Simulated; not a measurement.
Reactions of `C[CH](Cl)[SnH3]`.

Program: an electronic-structure code. Geometries: PBE0-D4/def2-TZVP. ΔE: electronic, gas phase. CCSD(T)/CBS is the MP2 limit (def2-TZVPP, def2-QZVPP) plus CCSD(T) − MP2 in def2-TZVPP, frozen cores. This one scheme is used for every species. Functionals use def2-TZVPP. Elements past krypton have def2 core potentials. For Se, Sn outer-core shells are correlated without core-valence functions, which leaves a few kJ/mol of doubt a bond. Scalar relativity is left out up to krypton. One conformer a species, not always the lowest.

```tsv
reaction	CCSD(T)/CBS(def2) (kJ/mol)
`C[CH](Cl)[SnH3]` + `CC1=CC1` → `[SnH3][CH2]C1=CC1` + `CCCl`	-15
`C[CH](Cl)[SnH3]` + `C[SeH]` → dimethyl selenide + `Cl[CH2][SnH3]`	?
`C[CH](Cl)[SnH3]` + `CCN` → `CC[NH][SnH3]` + `CCCl`	-19
`C[CH](Cl)[SnH3]` + acetylene → `C#C[CH](Cl)[SnH3]` + CH₄	-19
`C[CH](Cl)[SnH3]` → `[CH3][SnH2][CH2]Cl`	?
`C[CH](Cl)[SnH3]` + `NCF` → `N[CH](F)[SnH3]` + `CCCl`	14
`C[CH](Cl)[SnH3]` + CH₃NH₂ → `C[NH][SnH3]` + `CCCl`	-16
`C[CH](Cl)[SnH3]` + `OCO` → `OC[O][SnH3]` + `CCCl`	-35
```

Question: Fill in the missing values. (Estimate.)

Answer: the program gave: `C[CH](Cl)[SnH3]` + `C[SeH]` → dimethyl selenide + `Cl[CH2][SnH3]`: +5.8 kJ/mol; `C[CH](Cl)[SnH3]` → `[CH3][SnH2][CH2]Cl`: -27.2 kJ/mol.

Largest T1 diagnostic: 0.013, for `OC[O][SnH3]`.

Wall times of runs on species here (4 to 13 atoms): PBE0-D4/def2-TZVPP single point (19 runs), 0.25 to 3.5 s each on 2 to 4 threads, plus one NVIDIA H100 GPU for one of the runs; PBE0-D4/def2-TZVP vibrational analysis (12 runs), 1.7 s to 3.5 min each on 2 to 4 threads. They ran on various AMD EPYC, Arm Neoverse and Intel Xeon processors (where recorded). Some hosts and some GPUs were shared, and the program was a development build.
